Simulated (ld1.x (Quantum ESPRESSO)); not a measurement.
Pseudopotential generation for erbium (Er): TM, LDA (PZ), fully relativistic.

The input file (ld1.x (Quantum ESPRESSO) 7.5):

```
&input
   title='Er', zed=68., rel=2, dft='PZ', iswitch=3,
   config='[Xe] 4f12 5d0 6s2 6p0', rel_dist='average',
   nld=7, rlderiv=4.00, eminld=-6.0, emaxld=5.0, deld=0.02
 /
 &inputp
   pseudotype=2, tm=.true., lloc=-1, rcloc=1.05,
   nlcc=.false.,
   file_pseudopw='Er.UPF', file_wfcaegen='ae.wfc', file_wfcncgen='nc.wfc', file_beta='beta', file_chi='chi'
 /
4
5S  1  0   2.00   0.00  2.00  2.00  0.0
5P  2  1   6.00   0.00  2.10  2.10  0.0
5D  3  2   0.00   0.00  3.70  3.70  0.0
4F  4  3  12.00   0.00  1.10  1.10  0.0
 &test
   configts(1)='4f12 5s2 5p6 5d0 6s2 6p0'
 /
```

Command:

```bash
ld1.x < Er.in > Er.out
```

Resulting log (shortened: banner, matrices, multipoles, cross overlaps and the repeated all-electron block are left out):

```
[... start of the log left out ...]

      Wfc   5D  rcut= 3.690  Using Troullier-Martins method

      Wfc   5D  rcut= 3.690  Using Troullier-Martins method

      Wfc   4F  rcut= 1.111  Using Troullier-Martins method

      Wfc   4F  rcut= 1.111  Using Troullier-Martins method

       Warning: n=2, l=0 expected 1 nodes, found 2
       Setting wfc to zero for this iteration
       (This warning will only be printed once per wavefunction)

     ------------------- End of pseudopotential generation -------------------

 classical turning point too close to mesh           4           3          -4
     Computing logarithmic derivative in   4.00187

       Warning: n=4, l=3 expected 0 nodes, found 1
       Setting wfc to zero for this iteration
       (This warning will only be printed once per wavefunction)

       Warning: n=1, l=0 expected 0 nodes, found 1
       Setting wfc to zero for this iteration
       (This warning will only be printed once per wavefunction)

       Warning: n=2, l=1 expected 0 nodes, found 1
       Setting wfc to zero for this iteration
       (This warning will only be printed once per wavefunction)

 %%%%%%%%%%%%%%%%%%%%%%%%%%%%%%%%%%%%%%%%%%%%%%%%%%%%%%%%%%%%%%%%%%%%%%%%%%%%%%
     Error in routine run_pseudo (1):
     Errors in PS-KS equation
 %%%%%%%%%%%%%%%%%%%%%%%%%%%%%%%%%%%%%%%%%%%%%%%%%%%%%%%%%%%%%%%%%%%%%%%%%%%%%%

     stopping ...
```

The run stopped because the pseudo-atom solver did not find the valence states with the expected number of nodes, which is the usual sign of a ghost state.

The run took about 0.99 s on one core of a shared server CPU.
